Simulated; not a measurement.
Reaction (ligand exchange at a B–C bond): `BC(C)(C)F` + `[OH][AlH][OH]` → `B[O][AlH][OH]` + `CC(C)F`

Program: an electronic-structure code. Geometries: PBE0-D4/def2-TZVP. ΔE: electronic, gas phase. CBS: MP2 limit from def2 TZ/QZ plus the TZ coupled-cluster correction, frozen cores. This one scheme is used for every species. Functionals use def2-TZVPP. B3LYP here is the variant with VWN-RPA as its local correlation; programs differ in this. HSE06 is defined as in plane-wave codes. Each species was taken in one conformer, which may not be the lowest.

```csv
level,ΔE (kJ/mol),difference from CCSD(T)/CBS
LDA (SPW92),-154.0,-0.4
BLYP-D4,-157.6,-4.0
r2SCAN-D4,-156.5,-2.9
PBE0-D4,-154.3,-0.7
B3LYP-D4,-160.7,-7.1
r2SCANh-D4,-157.4,-3.8
r2SCAN0-D4,-158.6,-5.0
HSE06-D4,-154.6,-1.0
BHLYP-D4,-165.6,-12.0
CAM-B3LYP-D4,-163.1,-9.5
ωB97X-V,-154.9,-1.3
ωB97M-V,-155.2,-1.6
B2PLYP,-162.4,-8.8
PBE-QIDH,-157.4,-3.8
PBE,-154.1,-0.5
BLYP,-164.0,-10.4
r2SCAN,-157.2,-3.6
PBE0,-156.7,-3.1
B3LYP,-165.3,-11.7
r2SCANh,-158.1,-4.5
r2SCAN0,-159.4,-5.8
HSE06,-156.8,-3.2
BHLYP,-168.6,-15.0
CAM-B3LYP,-165.5,-11.9
LC-ωPBE,-156.0,-2.4
RPA@PBE/def2-TZVPP,-156.2,-2.6
HF/def2-SVP,-188.7,-35.1
MP2/def2-SVP,-179.4,-25.8
CCSD/def2-SVP,-180.1,-26.5
CCSD(T)/def2-SVP,-179.6,-26.0
HF/def2-TZVPP,-175.4,-21.8
MP2/def2-TZVPP,-155.5,-1.9
SCS-MP2/def2-TZVPP,-159.0,-5.4
CCSD/def2-TZVPP,-158.3,-4.7
HF/def2-QZVPP,-176.2,-22.6
MP2/def2-QZVPP,-154.2,-0.6
SCS-MP2/def2-QZVPP,-157.8,-4.2
HF/CBS(def2),-176.4,-22.8
MP2/CBS(def2),-152.8,0.8
CCSD/CBS(def2),-155.6,-2.0
CCSD(T)/CBS,-153.6,0
```

Largest T1 diagnostic among the species: 0.014.

Leaving LDA and LC-ωPBE aside and taking each functional with its dispersion term where it has one, the values, not all of them listed here, spread over 18.8 kJ/mol, from BHLYP-D4 to revPBE-D4. From BLYP to BHLYP (50 % exact exchange), in def2-TZVPP and without D4, ΔE moves by −4.6 kJ/mol.

CCSD(T)/CBS has its own doubt, a few kJ/mol and more with outer-core shells, so smaller differences from it don't rank the levels.

Wall-clock times of runs on species here (6 to 13 atoms): revPBE-D4/def2-TZVPP single point (4 runs), 0.35 to 2.6 s each on 2 to 4 threads; HSE06-D4/def2-TZVPP single point, 2.7 s on 2 threads; CCSD(T)/def2-SVP single point (4 runs), 0.3 to 7 s each on 2 to 4 threads; r2SCAN-D4/def2-TZVPP single point (4 runs), 0.75 to 6 s each on 2 to 4 threads; MP2/def2-QZVPP single point (3 runs), 19 to 29 s each on 2 to 4 threads; PBE0-D4/def2-TZVP vibrational analysis (4 runs), 11 s to 2.8 min each on 2 to 4 threads. They ran on various Arm Neoverse and Intel Xeon processors (where recorded). Some hosts were shared, so the times are rough. The program was a development build.
